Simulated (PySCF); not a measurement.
**Bond length, frequency and bond energy of AsAt by level of theory**

State: ³Σ⁻ (triplet), unpaired electrons π ↑↑. Set-up: As cc-pVDZ-PP with ECP10, At cc-pVDZ-PP with ECP60; scalar-relativistic core potentials (PySCF 2.14). De refers to As + At in their high-spin ground configurations, without counterpoise correction. The functionals are run spin-unrestricted. A positive dipole means As(−)At(+).

```csv
Level,Re (Å),ωe (cm⁻¹),De (eV),μ (D),"CPU s a point (SCF and correlation, without the integrals)"
UHF,2.649,206,0.63,-1.21,0.19
UHF-MP2,2.622,233,1.55,n/a,0.31
UHF-SCS-MP2,2.632,232,1.47,n/a,n/a
PBE,2.620,221,2.40,-0.15,0.73
BLYP,2.656,210,2.31,-0.22,0.57
r²SCAN,2.604,226,2.19,-0.25,1.1
M06-L,2.631,216,2.41,-0.01,1
PBE0,2.600,228,2.14,-0.40,1.6
LC-ωPBE,2.576,238,1.78,-0.63,1.7
B2PLYP,2.624,221,1.95,-0.78,0.81
```

(1) What does the step from GGA to meta-GGA do here, going from PBE to r²SCAN?

(2) What does second-order correlation do here, going from UHF to UHF-MP2?

Correlated steps freeze 8 core orbitals. Correlated levels converge slowly with the basis: in double zeta they bind strong bonds too weakly, by up to about 1 eV, and carry superposition errors of some tenths. These are scalar-relativistic numbers at best; spin–orbit coupling would shift them, the dissociation energy most. B2PLYP dipoles, levels and charges come from its SCF part alone. The state is the lowest determinant that a PBE0 search found; another state may lie lower at other levels.

The whole job (state search and all levels along the bond) took about 2.8 min on 1 thread of Intel Xeon Platinum 8259CL @ 2.50GHz (shared host), peak memory 0.55 GiB.

Answers

(1) r²SCAN less PBE: -1.6 pm in Re, +2.3 % in ωe, -0.21 eV in De. 

(2) UHF-MP2 less UHF: -2.7 pm in Re, +13.1 % in ωe, +0.92 eV in De. Correlation nearly always deepens the well. The bond shortens, as in weak, metallic or heavy-atom bonds, where dispersion and the correlation of outer-core electrons pull the atoms together.
